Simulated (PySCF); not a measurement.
Positional isomers: styrene trifluoromethyl. Gas-phase values, no solvent. One relaxed conformer stands for each flexible species; it need not be the lowest. Strings in code marks are SMILES.

All values below come from PySCF 2.14.0 with ωB97X-D3(BJ)/def2-TZVP // PBE0-D3(BJ)/def2-SVP. Delta-SCF ions had no search for a lower state. 

```
species                                         vertical ionisation energy (Delta-SCF) (eV)  vertical electron affinity (Delta-SCF) (eV)
----------------------------------------------  -------------------------------------------  -------------------------------------------
`C=Cc1ccc(C(F)(F)F)cc1` (C–C–C–C torsion 179°)                                         8.87                                        -0.05
`FC(F)(c1cccc(c1)C=C)F` (C–C–C–C torsion 180°)                                         8.82                                        -0.21
`C=Cc1ccccc1C(F)(F)F` (C–C–C–C torsion 27°)                                            8.89                                        -0.26
`FC(F)(/C=C/c1ccccc1)F` (C–C–C–C torsion 180°)                                         8.91                                         0.00
`FC(F)(F)/C=C\c1ccccc1` (C–C–C–C torsion 152°)                                         8.93                                        -0.12
```
